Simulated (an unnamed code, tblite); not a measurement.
Cost and result up the ladder for ZrCp2(CN)2 (C12H10N2Zr) (25 atoms). The state is a singlet with charge 0. Geometry: PBE-D4/def2-SVP.

```xyz
25

Zr    0.3246    0.2318    0.0814
C    -2.1425    0.1262    0.4861
C    -1.8581    1.4728    0.1178
C    -1.0577    2.0532    1.1505
C    -0.8480    1.0661    2.1547
C    -1.5053   -0.1328    1.7382
H    -2.7534   -0.5830   -0.0855
H    -2.1831    1.9792   -0.7997
H    -0.6622    3.0758    1.1552
H    -0.2707    1.1950    3.0770
H    -1.5269   -1.0781    2.2953
C    -0.0840   -2.0784   -0.7450
C     1.2989   -2.0466   -0.4056
C     1.9488   -1.1365   -1.2927
C     0.9756   -0.6288   -2.2025
C    -0.2864   -1.1958   -1.8564
H    -0.8516   -2.6931   -0.2588
H     1.7804   -2.6016    0.4077
H     3.0106   -0.8616   -1.2656
H     1.1632    0.0879   -3.0097
H    -1.2357   -1.0137   -2.3753
C     0.9805    2.0539   -1.0500
N     1.3434    3.0225   -1.6184
C     1.8160   -0.0832    1.7267
N     2.6237   -0.2312    2.5744
```

The unnamed code on 2 threads of AMD EPYC 7R13 on a shared host and a share (18 GiB) of an NVIDIA H100 80GB HBM3; xTB runs through tblite. Times are rough, summed over both states, and most runs start from the orbitals of an earlier one. PBE0-D4/def2-TZVP serves as the yardstick here, not as an exact answer. The other state is a doublet.

In the def2 sets Zr takes a core potential; there is no spin–orbit coupling. The xTB rows come from tblite. B3LYP takes the VWN-RPA correlation. Single mean-field runs in def2-TZVP are fitted with def2-universal-jkfit.

Raw xTB energies of ions are shifted by several eV.

```tsv
level	functions	vertical IE (eV)	difference from PBE0-D4/def2-TZVP (eV)
B3LYP-D4/def2-TZVP	534	9.26	-0.04
PBE-D4/def2-TZVP (with forces)	534	8.97	-0.34
PBE0-D4/def2-TZVP (with forces)	534	9.31	0.00
GFN2-xTB	75	12.38	3.07
GFN1-xTB	85	13.67	4.37
```

Q: Estimate how long each takes.

A: PBE-D4/def2-TZVP (with forces) 14 s; B3LYP-D4/def2-TZVP 17 s; PBE0-D4/def2-TZVP (with forces) 17 s. On shared hardware such times vary by a factor of up to 3.
